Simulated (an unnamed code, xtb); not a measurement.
Two structures of CH7N2Y

Structure X is a triplet given by its coordinates and structure Y is a triplet given by its coordinates. Both are isolated molecules in the gas phase, relaxed with PBE0-D4/def2-SVP.

X (Å):

```xyz
11

C    -1.8217   -0.4698   -1.3818
N     1.5737    0.7104   -0.2414
N    -0.5852   -1.0112    2.1460
Y     0.5994   -1.0588    0.3924
H    -2.0740    0.4841   -0.9139
H    -2.3444   -1.3764   -1.0669
H    -1.2268   -0.4769   -2.2984
H     2.2534    0.7407   -1.0058
H     1.5458    1.6514    0.1498
H    -0.8165   -0.2321    2.7614
H    -0.9885   -1.8455    2.5804
```

Close contacts (Å): C1–Y4 3.06, N2–Y4 2.12, N3–Y4 2.12, C1–H5 1.09, C1–H6 1.09, C1–H7 1.09, N2–H8 1.02, N2–H9 1.02, N3–H10 1.02, N3–H11 1.02, Y4–H8 2.82, Y4–H9 2.88, Y4–H10 2.88, Y4–H11 2.82.

Y (Å):

```yaml
atoms:
  - { symbol: C, position_ang: [0.6413, -1.2214, 1.9103] }
  - { symbol: N, position_ang: [-1.0621, 1.5881, 0.0244] }
  - { symbol: N, position_ang: [0.6631, -0.8457, -1.9357] }
  - { symbol: Y, position_ang: [-0.4260, -0.7916, -0.1142] }
  - { symbol: H, position_ang: [-0.2755, 2.2093, -0.1830] }
  - { symbol: H, position_ang: [-1.4362, 1.8722, 0.9328] }
  - { symbol: H, position_ang: [-1.7914, 1.7952, -0.6649] }
  - { symbol: H, position_ang: [1.7219, -1.2939, 2.1389] }
  - { symbol: H, position_ang: [0.0947, -1.4468, 2.8503] }
  - { symbol: H, position_ang: [0.2048, -0.9783, -2.8416] }
  - { symbol: H, position_ang: [1.6655, -0.8871, -2.1174] }
```

Close contacts (Å): C1–Y4 2.33, N2–Y4 2.47, N3–Y4 2.12, C1–H8 1.11, C1–H9 1.11, N2–H5 1.02, N2–H6 1.02, N2–H7 1.02, N3–H10 1.02, N3–H11 1.02, Y4–H5 3.01, Y4–H6 3.04, Y4–H7 2.98, Y4–H8 3.15, Y4–H9 3.08, Y4–H10 2.81, Y4–H11 2.90.

**Question.** Estimate E(Y) − E(X) at the level CCSD(T)/def2-SVP + ΔMP2/def2-TZVPP.

**Answer.** CCSD(T)/def2-SVP + ΔMP2/def2-TZVPP gives E(Y) − E(X) = +1.99 kJ/mol, slightly favouring structure X, which is too small a margin to settle the true order.

How the difference moves with the method:

```
                             level          geometry  E(Y) − E(X) (kJ/mol)  departure from the last row (kJ/mol)  job, with rough time for the two
                  PBE0-D4/def2-SVP  PBE0-D4/def2-SVP                   −3.11                                 −5.10              optimisation, 11 min
                       HF/def2-SVP  PBE0-D4/def2-SVP                   −4.26                                 −6.25           part of the CCSD(T) run
                      MP2/def2-SVP  PBE0-D4/def2-SVP                   +0.35                                 −1.64           part of the CCSD(T) run
                  CCSD(T)/def2-SVP  PBE0-D4/def2-SVP                   −4.27                                 −6.26                      single point
CCSD(T)/def2-SVP + ΔMP2/def2-TZVPP  PBE0-D4/def2-SVP                   +1.99                                                   single point, 2.1 min
```

The largest departure from CCSD(T)/def2-SVP + ΔMP2/def2-TZVPP is that of CCSD(T)/def2-SVP, 6.26 kJ/mol. At CCSD(T)/def2-SVP + ΔMP2/def2-TZVPP a singlet with the links of X lies below this triplet. Levels run at GFN2-xTB geometries aren't shown. The last row adds to CCSD(T) the change of the MP2 difference between the two basis sets, here +6.26 kJ/mol. The triplet state of Y needn't be its ground state.

With harmonic frequencies from PBE0-D4/def2-SVP (ideal gas, rigid rotor, one conformer each, 298.15 K, 1 atm): on the last row, ΔE + ΔZPE = +9.20 kJ/mol. A mode under 50 cm⁻¹ makes harmonic enthalpies and free energies unreliable, so none is given.

Open shells are spin-unrestricted. The correlated steps freeze 3 core orbitals. Atoms past krypton carry core potentials in the def2 sets and no spin–orbit term is included. Programs: unnamed code; the last row on 2 threads of Intel(R) Xeon(R) Platinum 8259CL CPU @ 2.50GHz (Skylake/Cascade Lake) on a shared host.

Timing: 12 timed runs behind this (inputs of 11 atoms), on 2 threads of Intel Xeon Platinum 8259CL (Skylake/Cascade Lake). The machines were shared with other jobs. The unnamed code was a development build.
